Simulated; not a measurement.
A set of 12 reactions (group exchange), with CCSD(T)/CBS values in kJ/mol:

| reaction | ΔE |
| --- | --- |
| `NBC(N)S` + `C=N` → `N=CBN` + `NCS` | -4.0 |
| `[AlH2][CH2][SiH2][SeH]` + `CF` → `F[SiH2][SeH]` + `C[CH2][AlH2]` | -118.4 |
| `FC#C[TeH]` + `C[O][GeH3]` → `[GeH3][O]C[TeH]` + `C#CF` | 6.8 |
| `[SiH3][O][ZnH]` + `[OH][InH2]` → `[OH][InH][ZnH]` + `O[SiH3]` | 5.4 |
| `[AlH2][CH2][SiH2][SeH]` + `OC(F)F` → `F[CH](F)[AlH2]` + `OC[SiH2][SeH]` | 184.0 |
| `[NH2][GeH2][NH][GeH2][NH2]` + `[SiH3]Cl` → `[NH2][GeH2][SiH2]Cl` + `[NH2][GeH2][NH2]` | 21.9 |
| `C=C[SiH](C)O` + `NC[SiH](O)O` → `C=C[SiH](O)[SiH](O)O` + `CCN` | 53.8 |
| `CC(O)CO` + `CF` → `CC(O)CF` + CH₃OH | 2.3 |
| `B[SiH](F)CC` + `C=O` → `CC[SiH2]F` + `BC=O` | -20.7 |
| `N[SiH2][SbH2]` + `C[SeH]` → `N[SiH2]C[SeH]` + `[SbH3]` | 23.1 |
| `C=C[SiH2]I` + `CF` → `FC[SiH2]I` + `C=C` | 27.4 |
| `[CH3][Al]1[BH][SiH2]1` + `CC(=O)[SiH3]` → `[SiH3][Al]1[BH][SiH2]1` + `CC(C)=O` | -22.0 |

Gas-phase electronic energies from the program, PBE0-D4/def2-TZVP geometries. CCSD(T)/CBS adds triple-zeta CCSD(T) − MP2 to the extrapolated MP2 energy (def2 sets, frozen cores). This one scheme is used for every species. DFT in def2-TZVPP. B3LYP here is the variant with VWN-RPA as its local correlation; programs differ in this. def2 core potentials past Kr. For Ge, I, In, Sb, Se, Te outer-core shells are correlated without core-valence functions, which leaves a few kJ/mol of doubt a bond. Scalar relativity is left out up to krypton. One conformer a species, not always the lowest. Close contacts that the SMILES don't draw, and that count in the energies: Se···Al 2.70 Å in `[AlH2][CH2][SiH2][SeH]`; Al···F 1.96 Å in `F[CH](F)[AlH2]`; H···Al 1.92 Å in `[CH3][Al]1[BH][SiH2]1`; H···Al 1.90 Å in `[SiH3][Al]1[BH][SiH2]1`.

Question: Give the mean, mean absolute and largest difference (level minus CCSD(T)/CBS, kJ/mol) for: r2SCAN-D4, PBE0-D4, ωB97X-V, ωB97M-V, PBE, r2SCAN, B3LYP, MP2/def2-TZVPP, CCSD(T)/def2-TZVPP, HF/def2-QZVPP, MP2/def2-QZVPP, SCS-MP2/def2-QZVPP, HF/CBS(def2), CCSD/CBS(def2). (Estimate.)

Answer: Computed: 
```json
{"level": "r2SCAN-D4", "mean": "0.1", "mean absolute": "4.2", "largest": "-9.6"}
{"level": "PBE0-D4", "mean": "-0.1", "mean absolute": "7.0", "largest": "16.4"}
{"level": "ωB97X-V", "mean": "0.2", "mean absolute": "2.7", "largest": "6.4"}
{"level": "ωB97M-V", "mean": "0.6", "mean absolute": "3.5", "largest": "7.0"}
{"level": "PBE", "mean": "-4.2", "mean absolute": "8.1", "largest": "-21.8"}
{"level": "r2SCAN", "mean": "-0.3", "mean absolute": "4.2", "largest": "-10.3"}
{"level": "B3LYP", "mean": "-4.7", "mean absolute": "6.5", "largest": "-19.2"}
{"level": "MP2/def2-TZVPP", "mean": "3.8", "mean absolute": "5.5", "largest": "14.7"}
{"level": "CCSD(T)/def2-TZVPP", "mean": "1.4", "mean absolute": "2.9", "largest": "6.0"}
{"level": "HF/def2-QZVPP", "mean": "-0.7", "mean absolute": "7.8", "largest": "-27.0"}
{"level": "MP2/def2-QZVPP", "mean": "2.9", "mean absolute": "4.6", "largest": "10.4"}
{"level": "SCS-MP2/def2-QZVPP", "mean": "1.6", "mean absolute": "3.9", "largest": "8.5"}
{"level": "HF/CBS(def2)", "mean": "-0.7", "mean absolute": "7.9", "largest": "-27.3"}
{"level": "CCSD/CBS(def2)", "mean": "-0.3", "mean absolute": "1.5", "largest": "-5.4"}
```

The largest T1 diagnostic in the set is 0.021, for `BC=O` (customary mark 0.02).

CCSD(T)/CBS is a level of theory with its own doubt, and the functionals carry their triple-zeta basis error, so these figures describe this set and don't rank the functionals.

Wall times of runs on species here (4 to 15 atoms): PBE0-D4/def2-TZVPP single point (45 runs), 0.35 to 6.5 s each on 2 to 4 threads, plus one NVIDIA H100 GPU for 2 of the runs; B97M-V/def2-TZVPP single point (37 runs), 1.1 to 75 s each on 2 to 4 threads; wB97M-V/def2-TZVPP single point (45 runs), 1.2 to 21 s each on 2 to 4 threads, plus one NVIDIA H100 GPU for 2 of the runs; CCSD(T)/def2-QZVPP single point (10 runs), 5 to 87 s each on 2 threads, plus one NVIDIA H100 GPU for 4 of the runs; PBE0-D4/def2-TZVP relaxation (45 runs), 1.9 to 85 s each on 2 to 4 threads, plus one NVIDIA H100 GPU for 3 of the runs; PBE0-D4/def2-TZVP vibrational analysis (37 runs), 3.5 s to 5.1 min each on 2 to 4 threads, plus one NVIDIA H100 GPU for one of the runs. They ran on various AMD EPYC, Arm Neoverse and Intel Xeon processors (where recorded). Some hosts and some GPUs were shared, and the program was a development build.
